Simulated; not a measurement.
All-electron atom: Ac12+ in [Xe] 4f14 5d9.

Method: Dirac Kohn-Sham, relativistic LDA (MacDonald-Vosko exchange, VWN5 correlation), spin-unpolarised, spherical densities, finite nucleus; open shells fill j = l - 1/2 first; Fermi nuclear charge, rms radius 5.6697 fm; computed with a radial shooting solver on a logarithmic mesh with Libxc functionals.

Energy parts (eV):
total: -698305.18
kinetic: 836192.52
electron-nucleus: -1773067.74
Hartree: 248651.23
exchange-correlation: -10081.19

Orbitals (lengths in bohr, moments of r in powers of bohr):
orbital  occ.  eigenvalue (eV)      <r>
1s1/2       2        -106122.2  0.01441
2s1/2       2        -19740.71  0.05973
2p1/2       2        -19046.44  0.04855
2p3/2       4        -15846.02  0.05832
3s1/2       2        -5060.547   0.1552
3p1/2       2        -4740.470   0.1460
3p3/2       4        -4008.648   0.1636
3d3/2       4        -3488.310   0.1413
3d5/2       6        -3336.279   0.1465
4s1/2       2        -1390.466   0.3386
4p1/2       2        -1246.796   0.3373
4p3/2       4        -1058.654   0.3730
4d3/2       4        -825.6549   0.3710
4d5/2       6        -790.5088   0.3819
4f5/2       6        -483.6438   0.3748
4f7/2       8        -474.7212   0.3803
5s1/2       2        -433.9592   0.7097
5p1/2       2        -378.9042   0.7391
5p3/2       4        -334.8109   0.8127
5d3/2       4        -252.3747   0.9018
5d5/2       5        -245.4848   0.9251

The highest occupied level is 5d5/2 at -245.48 eV. For comparison, the ionisation energy in NIST's Atomic Spectra Database is 255 eV (theoretical). In exact Kohn-Sham theory the highest level is minus the ionisation energy, but local and semilocal functionals leave it too shallow, through self-interaction and a potential that decays too fast; potentials with the right tail come closer.

Beside tabulated values, note that spin-unpolarised runs miss the spin-polarisation part of the exchange energy of open shells.

The calculation behind this took 0.14 s (wall time) on one thread (processor not recorded).
